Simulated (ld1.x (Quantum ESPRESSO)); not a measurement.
PBE TM dataset for promethium, fully relativistic all-electron reference.

| Item | Value |
| --- | --- |
| Element | Pm |
| Generator | ld1.x (Quantum ESPRESSO) 7.5 |
| Type | norm-conserving Troullier–Martins (Kleinman–Bylander form) |
| Functional | PBE |
| Relativity | fully relativistic |
| Frozen core | [Kr] 4d10 4f4 |
| Valence charge | 11 |
| Reference configuration | 5s2 5p6 5d0 6s0 6p0 (charge +3) |
| Partial waves | 5p (bound): rc 1.90 bohr; 5d (bound, empty): rc 2.00 bohr; 5f channel at 0.3 Ry: rc 1.90 bohr; 5s (bound): rc 2.15 bohr |
| Local potential | the s channel |
| Core correction | none |

Open shells are filled in proportion to 2j + 1 (rel_dist='average').

What the tests gave:

```
Cutoffs needed           : 40 Ry and 60 Ry (the cutoffs (Ry, on a coarse ladder) from which the occupation-weighted sum of valence levels, in a spherical-Bessel basis at the reference potential, stays within 10 and 1 mRy of its value at 400 Ry)
Ghost test               : ghost states, extra bound levels that the all-electron valence spectrum of the same l lacks: f5/2 at -136.4 eV, f7/2 at -126.7 eV; a true bound ghost makes a file unfit for plane-wave use (spherical-Bessel basis up to 400 Ry, 20 bohr box)
Largest excitation error : +2133 meV (all-electron minus pseudo) for 5s2 5p6 5d0 6s2 6p0, out of 7 test configurations
```

Generation and tests took about 4.8 s on one core of a shared server CPU.
